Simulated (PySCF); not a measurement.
These compounds are isomers of formula C5H4ClFO.

A. `FC1=COC(Cl)=CC1`
B. SMILES C1=C[C@@H](F)/C(=C\Cl)O1
C. `C/C(=C\Cl)C(F)=C=O`
D. SMILES C=C/C=C(/Cl)C(=O)F

Spectrum 1. ¹H NMR (400 MHz, computed): δ 6.75 (m, 1H), 6.59 (m, 1H), 6.48 (m, 1H), 5.71 (m, 1H). ¹³C{¹H} NMR (computed): δ 164.6 (C), 156.9 (CH), 119.3 (CH), 110.0 (CH), 93.4 (CH).

Spectrum 2. ¹H NMR (400 MHz, computed): δ 5.96 (m, 1H), 1.83 (s, 3H). ¹³C{¹H} NMR (computed): δ 266.6 (C), 134.3 (C), 128.6 (C), 117.2 (CH), 12.5 (CH3).

Spectrum 3. ¹H NMR (400 MHz, computed): δ 8.32 (m, 1H), 7.31 (m, 1H), 6.20 (m, 1H), 6.07 (m, 1H). ¹³C{¹H} NMR (computed): δ 161.6 (C), 159.6 (CH), 141.2 (CH), 140.9 (CH2), 128.2 (C).

Spectrum 4. ¹H NMR (400 MHz, computed): δ 6.84 (m, 1H), 4.98 (m, 1H), 3.38 (m, 2H). ¹³C{¹H} NMR (computed): δ 157.2 (C), 152.8 (C), 135.4 (CH), 101.8 (CH), 30.1 (CH2).

Calculated, not measured (PySCF): structure optimised with GFN2-xTB, NMR shieldings at PBE0/pcSseg-1/GIAO. No relativistic terms, single conformer, no solvent model, equivalent nuclei averaged.

Referencing at the same level of theory: TMS for ¹H (σref 31.72) and ¹³C (σref 186.93). Splittings of carbon signals by F and P are missing where no couplings were computed. Where no couplings were computed, multiplicities follow the n + 1 count of equivalent neighbours, and m marks all less simple cases (inequivalent or close neighbours, rings, F or P nearby). Shifts are as computed. Against solution values, carbons near 30 ppm lie about +3 ppm off and those near 130 ppm about +5 ppm; carbons on Cl a further +6 ppm. Of 1211 compounds with measured shifts, 218 miss one by over three times the rms of a fit or turn the order of signals round; such compounds aren't used in these exercises. Carbons bonded to Cl come out too deshielded.

**Question.** Match each spectrum to its structure.

**Answer.** 1–B, 2–C, 3–D, 4–A.

- Spectrum 1 (B): 5 ¹³C signals; δC 164.6 is an alkene carbon bearing oxygen; δC 156.9 is an alkene carbon bearing oxygen.
- Spectrum 2 (C): 5 ¹³C signals; δC 128.6 is a fully substituted alkene carbon; δC 117.2 is an alkene CH.
- Spectrum 3 (D): 5 ¹³C signals; δC 159.6 is a β carbon of a C=C–C=O unit; δC 141.2 is an alkene CH.
- Spectrum 4 (A): 5 ¹³C signals; δC 152.8 is an alkene carbon bearing oxygen; δC 135.4 is an alkene carbon bearing oxygen.

Run times: 4 timed runs behind this (PBE0/pcSseg-1 NMR shielding; inputs of 12 atoms) needed 20 to 75 s of wall time each, on one thread of various Arm Neoverse and Intel Xeon processors (where recorded). Some hosts were shared, so the times are rough.
